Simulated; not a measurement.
C$_{6}$H$_{15}$NSi, SMILES `C=CN([SiH3])C(C)(C)C` at its PBE0-D4/def2-TZVP geometry, where that method's forces vanish. Total charge 0; spin multiplicity 1.

```tsv
atom	x (Å)	y (Å)	z (Å)
C1	0.8940	0.6993	-2.7074
C2	0.6504	0.8138	-1.4020
N3	-0.1772	0.0131	-0.6239
Si4	-1.6068	-0.6994	-1.3146
C5	0.1308	-0.0429	0.8258
C6	-0.2983	1.2566	1.5043
C7	1.6257	-0.2835	1.0294
C8	-0.6148	-1.2133	1.4582
H9	1.5136	1.4347	-3.2019
H10	0.4847	-0.0994	-3.3141
H11	1.1278	1.6281	-0.8615
H12	-1.8351	-0.0571	-2.6281
H13	-1.4984	-2.1715	-1.5099
H14	-2.7916	-0.4572	-0.4474
H15	-1.3741	1.4089	1.3908
H16	-0.0649	1.2313	2.5716
H17	0.2134	2.1195	1.0726
H18	1.9386	-1.1931	0.5122
H19	1.8406	-0.3983	2.0942
H20	2.2325	0.5421	0.6556
H21	-0.3516	-1.2843	2.5152
H22	-0.3413	-2.1567	0.9795
H23	-1.6980	-1.0909	1.4012
```

Question: For each bond, give half the difference of the two atoms' forces along it (eV/Å; positive pushes the atoms apart) under PBE-D4, r2SCAN-D4, B3LYP-D4, ωB97M-V in def2-TZVPP. (Best estimate.)

Answer: the program gave:
```csv
bond,length (Å),PBE-D4,r2SCAN-D4,B3LYP-D4,ωB97M-V
C1–H10,1.083,0.00,-0.08,-0.08,-0.04
C2–N3,1.390,-0.06,0.05,0.15,0.33
C2–H11,1.088,0.03,-0.10,-0.16,-0.14
N3–C5,1.483,0.09,0.18,0.13,0.05
Si4–H12,1.480,0.05,-0.05,-0.12,-0.13
C5–C6,1.527,0.01,0.05,0.12,0.07
C6–H15,1.092,0.09,-0.03,-0.08,-0.05
C6–H16,1.093,0.10,-0.03,-0.07,-0.06
C6–H17,1.092,0.10,-0.04,-0.08,-0.06
C7–H18,1.092,0.10,-0.03,-0.07,-0.05
C7–H19,1.092,0.10,-0.04,-0.08,-0.06
C7–H20,1.091,0.10,-0.05,-0.09,-0.07
C8–H22,1.093,0.09,-0.03,-0.07,-0.06
C8–H23,1.092,0.10,-0.05,-0.09,-0.08
```

B3LYP here is the variant with VWN-RPA as its local correlation; programs differ in this.

Wall-clock times of runs on this molecule (23 atoms): PBE0-D4/def2-TZVPP single point, 6.5 s; PBE-D4/def2-TZVPP single point, 7.5 s; B97M-V/def2-TZVPP single point, 7.5 s; r2SCAN-D4/def2-TZVPP single point, 8.5 s; wB97M-V/def2-TZVPP single point, 13 s; PBE0-D4/def2-TZVP relaxation, 22 s. They ran on one NVIDIA H100 GPU, with 4 threads of AMD EPYC 7R13. The hosts and some GPUs were shared, and the program was a development build.
